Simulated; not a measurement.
Rn, 86 electrons, occupied as [Xe] 4f14 5d10 6s1.5 6p6 7p0.5 (fractional occupations, a model configuration). Calculated with a radial shooting solver on a logarithmic mesh with Libxc functionals: Dirac Kohn-Sham, SOGGA, spin-unpolarised, spherical densities, point nucleus; open shells fill j = l - 1/2 first.

Spin-orbit splittings of the eigenvalues, e(l+1/2) - e(l-1/2), with zeta = 2 splitting/(2l+1) and mean radii in bohr:

2p: occ. 6; splitting (eV) 2750; zeta (eV) 1834; <r> j=l-1/2 0.05103; <r> j=l+1/2 0.06046
3p: occ. 6; splitting (eV) 622.0; zeta (eV) 414.7; <r> j=l-1/2 0.1533; <r> j=l+1/2 0.1704
3d: occ. 10; splitting (eV) 130.2; zeta (eV) 52.08; <r> j=l-1/2 0.1475; <r> j=l+1/2 0.1527
4p: occ. 6; splitting (eV) 156.4; zeta (eV) 104.3; <r> j=l-1/2 0.3563; <r> j=l+1/2 0.3917
4d: occ. 10; splitting (eV) 29.13; zeta (eV) 11.65; <r> j=l-1/2 0.3925; <r> j=l+1/2 0.4035
4f: occ. 14; splitting (eV) 7.040; zeta (eV) 2.012; <r> j=l-1/2 0.4044; <r> j=l+1/2 0.4102
5p: occ. 6; splitting (eV) 32.78; zeta (eV) 21.85; <r> j=l-1/2 0.8112; <r> j=l+1/2 0.8954
5d: occ. 10; splitting (eV) 4.438; zeta (eV) 1.775; <r> j=l-1/2 1.056; <r> j=l+1/2 1.091
6p: occ. 6; splitting (eV) 3.840; zeta (eV) 2.560; <r> j=l-1/2 2.176; <r> j=l+1/2 2.489
7p: occ. 0.5; splitting (eV) 0.09892; zeta (eV) 0.06594; <r> j=l-1/2 9.598; <r> j=l+1/2 10.43

The run behind this took 0.24 s of wall time on one thread (processor not recorded).
